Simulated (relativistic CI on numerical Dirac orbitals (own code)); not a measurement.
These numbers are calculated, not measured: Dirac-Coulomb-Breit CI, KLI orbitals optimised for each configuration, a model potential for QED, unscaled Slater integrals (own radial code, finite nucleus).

The strongest absorption lines from the ground level of an ion, among the configurations computed and to levels below about 5660 eV (vacuum wavelength in nm, gf): 0.23952 (1), 0.23995 (0.73), 0.24151 (1.6), 0.24202 (0.67), 0.24282 (1.7), 0.26293 (0.97), 0.26369 (0.64), 1.0924 (1.6).

**Question.** Which ion is it?
A. Rf⁷⁸⁺
B. Rg⁸⁵⁺
C. Rg⁸³⁺
D. Bk⁷¹⁺

**Answer.** B. Rg⁸⁵⁺ has 26 electrons and the ground level 3s2 3p6 3d8 3F_4; the strongest line goes to 3s2 3p5 3d8 4s 3G°_5. The pattern of lines fixes the number of electrons, and along that sequence the line energies rise steadily with the charge (about as its square where n changes within one kind of shell, about linearly where n is kept but much faster in heavy ions where fine structure, which grows about as Z⁴, sets the gap, and irregularly where shells cross), which fixes Z. Configurations outside the model, such as inner-shell arrays, can give stronger lines. At this charge energies of transitions that change n are usually good to better than 1 %, and those within a shell (Δn = 0) to a few per cent.

LS names give the leading component of a level, which can be under half, so a name can repeat, a term be missing and a line seem to break the LS rules.

Timing: the run behind this needed 1.7 s (wall time) on one thread (processor not recorded).
